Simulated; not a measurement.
Species: neutral darmstadtium. Configuration: [Rn] 5f14 6d8 7s1 6f1 (a chosen configuration; the ground configuration is not known).

Calculated with a radial shooting solver on a logarithmic mesh with Libxc functionals: Dirac Kohn-Sham, AM05, spin-unpolarised, spherical densities, finite nucleus; open shells are shared between the two j in proportion to 2j + 1; Fermi nuclear charge, rms radius 6.05 fm (estimated from 0.836 A^(1/3) + 0.57 fm).

Energy parts (hartree):
part                        energy
total                  -45041.3502
kinetic                 62972.4740
electron-nucleus      -123512.0333
Hartree                 16155.1225
exchange-correlation     -656.9134

Orbitals (lengths in bohr, moments of r in powers of bohr; r(90%) holds 90 % of the orbital's charge):
orbital      occ.  eigenvalue (hartree)       <r^4>  r(90%)      <r>
1s1/2           2             -6691.293   7.034e-08  0.0193  0.01018
2s1/2           2             -1347.427   8.542e-06  0.0673  0.04174
2p1/2           2             -1312.446   4.488e-06  0.0569  0.03254
2p3/2           4             -953.3110  0.00001274  0.0743  0.04557
3s1/2           2             -359.0580   0.0003070   0.164   0.1103
3p1/2           2             -341.8542   0.0002481   0.156   0.1021
3p3/2           4             -255.4173   0.0005263   0.188   0.1253
3d3/2           4             -228.1909   0.0003177   0.167   0.1069
3d5/2           6             -213.0608   0.0003854   0.175   0.1133
4s1/2           2             -101.3905    0.005796   0.340   0.2369
4p1/2           2             -92.99943    0.005594   0.338   0.2324
4p3/2           4             -68.55811     0.01071   0.397   0.2752
4d3/2           4             -55.40547     0.01021   0.394   0.2667
4d5/2           6             -51.37794     0.01197   0.410   0.2782
4f5/2           6             -34.08041    0.009963   0.393   0.2577
4f7/2           8             -32.90454     0.01072   0.400   0.2631
5s1/2           2             -25.82182     0.08542   0.663   0.4705
5p1/2           2             -22.10553     0.09383   0.679   0.4788
5p3/2           4             -15.19528      0.1801   0.799   0.5641
5d3/2           4              -9.76386      0.2444   0.865   0.5996
5d5/2           6              -8.77545      0.2903   0.903   0.6259
6s1/2           2              -4.62190       1.600    1.38   0.9776
6p1/2           2              -3.32785       2.205    1.50    1.050
5f5/2           6              -2.44162      0.7216    1.13   0.7447
5f7/2           8              -2.24430      0.8036    1.16   0.7634
6p3/2           4              -1.97544       5.194    1.85    1.293
6d3/2         3.2              -0.55618       21.91    2.65    1.755
7s1/2           1              -0.53945       71.74    3.59    2.479
6d5/2         4.8              -0.45853       30.48    2.88    1.894
6f5/2    0.428571              -0.01622      140600    23.6    17.39
6f7/2    0.571429              -0.01622      140600    23.6    17.39

The highest occupied level is 6f7/2 at -0.441 eV. Summed over all electrons, <r^2> = 395.4 bohr^2, which gives a Langevin (diamagnetic) susceptibility term of -313 x 10^-6 cm^3/mol.

Timing: the run behind this needed 0.81 s on one thread (processor not recorded).
